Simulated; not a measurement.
A geometry optimisation was started from the structure below. SnI3, multiplicity 2.

```xyz
4

Sn     0.2085     0.6049     0.3828
I      2.3953    -0.6069    -0.8277
I     -1.0149    -1.3362     2.0029
I     -1.5889     1.3382    -1.5580
```
Charge 0, spin multiplicity 2.

What does the optimisation end at, by PBE0/def2-TZVP with def2 ECPs, unrestricted as run?

After 4 energy evaluations the energy has fallen by 1.43 kcal/mol and the intended bonds are there, in a shape that is pyramidal, angles summing to 328°. The end point (C3v): minimum.

Final geometry:
```xyz
4

Sn     0.1933     0.5367     0.3697
I      2.3631    -0.5779    -0.8131
I     -0.9940    -1.2926     1.9797
I     -1.5624     1.3338    -1.5363
```

No other multiplicity that converged ends lower. At the end point <S²> = 0.76. Spin–orbit coupling is left out, which matters for heavy atoms. Bonds are judged by distance (1.2 times the sum of covalent radii, 1.32 for bridging hydrogen, 1.5 where pieces are held stiffly; atoms across a flat four-ring of two O, N, S or halogen bridges, and doubly bridged s-block atoms, are not joined).
